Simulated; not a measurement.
Basis sets compared for V(OEt)2(OMe)2 (C₆H₁₆O₄V). Charge 0, multiplicity 2. Geometry PBE-D4/def2-SVP. The program on 2 threads of AMD EPYC 7R13 on a shared host and a share (18 GiB) of an NVIDIA H100 80GB HBM3; times are rough, and most runs start from earlier orbitals.

```csv
atom,x (Å),y (Å),z (Å)
C1,-0.0572,-1.3753,-2.2383
C2,-1.2110,-2.2458,-1.7473
C3,2.2436,1.3579,0.9678
C4,2.7126,1.9409,-0.3599
C5,-0.5639,-1.5614,2.6968
C6,-2.3404,1.8197,-0.0732
O7,0.2706,-0.3184,-1.3541
O8,0.8262,1.2899,1.0425
O9,-0.0089,-1.4148,1.4099
O10,-1.8922,0.5504,0.3456
V11,-0.1920,0.0030,0.3397
H12,-0.3085,-0.9268,-3.2283
H13,0.8543,-1.9995,-2.3954
H14,-1.4398,-3.0435,-2.4832
H15,-0.9565,-2.7257,-0.7800
H16,-2.1261,-1.6368,-1.5972
H17,2.5940,1.9868,1.8189
H18,2.6819,0.3418,1.1234
H19,3.8199,1.9972,-0.3961
H20,2.3617,1.3097,-1.2014
H21,2.3077,2.9637,-0.5007
H22,-1.5990,-1.1502,2.7505
H23,0.0568,-1.0416,3.4632
H24,-0.6053,-2.6412,2.9637
H25,-1.6415,2.6308,0.2383
H26,-3.3368,2.0283,0.3766
H27,-2.4500,1.8608,-1.1819
```

Single mean-field runs in def2-TZVP are fitted with def2-universal-jkfit. Another isomer (doublet) lies 0.03 eV lower at PBE0-D4/def2-TZVP; other spin states weren't run for this one.

Binding counts from free atoms (C triplet, O triplet, V quartet, H doublet) in the same basis, without a counterpoise term.

| level | functions | energy (Eh) | HOMO (eV) | LUMO (eV) | binding per atom (eV) | wall time |
| --- | --- | --- | --- | --- | --- | --- |
| PBE-D4/def2-SVP | 251 | -1481.9542 | -3.56 | -2.53 | – | 4.5 s |
| PBE0-D4/def2-SVP | 251 | -1481.9721 | -6.37 | -1.88 | 4.18 | 6 s |

**Question.** Estimate the rows for PBE-D4/def2-TZVP (with forces), PBE0-D4/def2-TZVP.

**Answer.** 
| level | functions | energy (Eh) | HOMO (eV) | LUMO (eV) | binding per atom (eV) | wall time |
| --- | --- | --- | --- | --- | --- | --- |
| PBE-D4/def2-TZVP (with forces) | 451 | -1482.6934 | -3.68 | -2.65 | – | 3.9 s |
| PBE0-D4/def2-TZVP | 451 | -1482.7042 | -6.39 | -1.87 | – | 3.5 s |
